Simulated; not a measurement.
Computed with an electronic-structure code on PBE0-D4/def2-TZVP structures; ΔE is electronic, products minus reactants. CCSD(T)/CBS is the MP2 limit (def2-TZVPP, def2-QZVPP) plus CCSD(T) − MP2 in def2-TZVPP, frozen cores. This one scheme is used for every species. DFT in def2-TZVPP. Each species was taken in one conformer, which may not be the lowest.

Reaction (substitution at a C–C bond): `O=C(O)C(F)(F)F` + `C=CCO` → `C=CCOC(F)(F)F` + `O=CO`

| level | ΔE (kJ/mol) |
| --- | --- |
| ωB97M-V | -34.9 |
| HF/def2-TZVPP | -44.1 |
| HF/def2-QZVPP | -43.5 |
| MP2/def2-QZVPP | -31.4 |

What does CCSD(T)/CBS give? (Estimate.)

The calculation gave: -32.0 kJ/mol. The listed levels differ from it by -2.9, -12.1, -11.5, 0.6 kJ/mol.

Largest T1 diagnostic among the species: 0.016.

In def2-TZVPP, CCSD(T) changes the Hartree–Fock value by +9.8 kJ/mol (the triples alone add +0.5 kJ/mol) and MP2 changes it by +11.2 kJ/mol. From PBE to PBE0 (25 % exact exchange), in def2-TZVPP and without D4, ΔE moves by −4.2 kJ/mol.

CCSD(T)/CBS has its own doubt, a few kJ/mol and more with outer-core shells, so smaller differences from it don't rank the levels.

Wall times of runs on species here (5 to 13 atoms): PBE0-D4/def2-TZVPP single point (4 runs), 1.4 to 3.7 s each on 2 to 4 threads, plus one NVIDIA H100 GPU for one of the runs; CCSD(T)/def2-QZVPP single point, 8 min on 2 threads. They ran on various AMD EPYC and Arm Neoverse processors. The hosts and some GPUs were shared with other jobs. The program was a development build.
